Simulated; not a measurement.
One change: `[CH3][AlH][CH2]S` becomes `B[CH2][AlH][CH3]`.

PBE0-D4/def2-TZVP geometries, multiplicity 1. Each molecule was computed in one conformer, which needn't be the lowest. `[CH3][AlH][CH2]S` holds a close contact that its SMILES doesn't draw: S···Al 2.50 Å.

```csv
property,`[CH3][AlH][CH2]S`
HOMO energy (PBE0/def2-TZVPP) / eV,-6.99
size of the dipole moment (B3LYP/def2-TZVPP) / D,1.10
LUMO energy (B3LYP/def2-TZVPP) / eV,-0.37
"ideal-gas entropy at 298 K and 1 bar (rigid rotor, harmonic PBE0-D4/def2-TZVP) / J/(mol·K)",345
HOMO–LUMO gap (PBE/def2-TZVPP) / eV,4.81
LUMO energy (PBE/def2-TZVPP) / eV,-1.02
```

(1) Give the same properties after the change, and the shifts. (Best estimate.)

Results:

(1) Computed: 
```
                                                                                  property  `B[CH2][AlH][CH3]`  shift
                                                        HOMO energy (PBE0/def2-TZVPP) / eV               -8.02  -1.03
                                          size of the dipole moment (B3LYP/def2-TZVPP) / D                1.51   0.41
                                                       LUMO energy (B3LYP/def2-TZVPP) / eV               -1.90  -1.53
ideal-gas entropy at 298 K and 1 bar (rigid rotor, harmonic PBE0-D4/def2-TZVP) / J/(mol·K)                 360     15
                                                       HOMO–LUMO gap (PBE/def2-TZVPP) / eV                4.31  -0.50
                                                         LUMO energy (PBE/def2-TZVPP) / eV               -2.54  -1.52
```

With PBE0 the HOMO falls by 1.03 eV and the LUMO falls by 1.58 eV, so the gap narrows by about 0.55 eV. PBE moves the HOMO by -1.04 eV and ωB97M-V by -1.05 eV. The zero-point energy changes by 27.3 kJ/mol with +3 modes. Dipoles are sizes alone; their direction can turn. Modes under 60 cm⁻¹, often nearly free rotors, make the harmonic entropy too high.

B3LYP here is the variant with VWN-RPA as its local correlation; programs differ in this.

Positive LUMOs are unbound, so they and the gaps depend on the basis.

Wall times of runs on species here (11 to 12 atoms): PBE0-D4/def2-TZVPP single point (2 runs), 1.5 to 5 s each; B97M-V/def2-TZVPP single point (2 runs), 4.5 to 16 s each; wB97M-V/def2-TZVPP single point (2 runs), 6 to 18 s each; PBE0-D4/def2-TZVP relaxation (2 runs), 21 to 55 s each; PBE0-D4/def2-TZVP vibrational analysis (2 runs), 74 s to 3.6 min each. They ran on 2 threads of AMD EPYC 9R45 or Arm Neoverse V1. The hosts were shared, and the program was a development build.
